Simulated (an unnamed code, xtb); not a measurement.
Final energies of [hexachlorodisiloxane]+, multiplicity 2 in kcal/mol relative to the start "every atom displaced at random, sigma 0.10 A", each level at its own relaxed geometry (xtb for GFN2-xTB, else the unnamed code in def2-SVP; the unnamed code runs unrestricted). A few starts can't show that the lowest structure is among them.

GFN2-xTB has no spin polarisation.

PBE started from a stationary point reached with GFN2-xTB; PBE0 started from a stationary point reached with GFN2-xTB, and so inherits that basin.

The structure taken as zero, at PBE0/def2-SVP:

```xyz
9

Cl    -0.3696     0.7487    -2.8887
Si    -0.4326     1.2655    -0.9258
Cl     0.8345     2.8223    -0.6169
Cl    -2.3202     1.8554    -0.4641
O      0.0000     0.0000     0.0000
Si     0.4328    -1.2655     0.9256
Cl    -0.8313    -2.8240     0.6132
Cl     0.3640    -0.7503     2.8889
Cl     2.3225    -1.8518     0.4680
```
Charge +1, spin multiplicity 2.

Some of these ends are very flat (a mode under 20 cm⁻¹), so their symmetry is not resolved and earns no star.

| start | ends at PBE0 as | GFN2-xTB | PBE | PBE0 |
|---|---|---|---|---|
| every atom displaced at random, sigma 0.30 A | same bonds (D3d); against the zero: nearly the same geometry | 0.0 | -0.1 | 0.0 |
| every atom displaced at random, sigma 0.10 A | same bonds (D3d) | 0.0 | 0.0 | 0.0 |
